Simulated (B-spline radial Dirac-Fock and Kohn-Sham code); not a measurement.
Z = 84 (polonium), transition energy 1720 keV. The computed values come from a radial atomic solver: a Dirac-Hartree-Slater potential of the neutral atom with a Latter tail (no hole, which puts coefficients of high multipoles low close above an edge), finite nucleus with surface currents. Subshells that would emit electrons below 1 keV are left out, and so is internal pair formation.

Problem. A pure transition shows α(K) = 0.00741, L1/L2 = 2.60 and L1/L3 = 26.7. What is its multipolarity?
A. M3
B. E3
C. E2
D. M2
E. M1
F. M4
G. E4
H. E1

Solution. G. For comparison, α(K), L1/L2, L1/L3 are E1 0.000895, 16.8, 26.0; E2 0.00218, 6.90, 30.6; E3 0.00428, 3.81, 30.5; M1 0.00425, 11.8, 139; M2 0.00993, 9.37, 129; M3 0.0165, 7.24, 60.1; M4 0.0256, 5.79, 27.8.
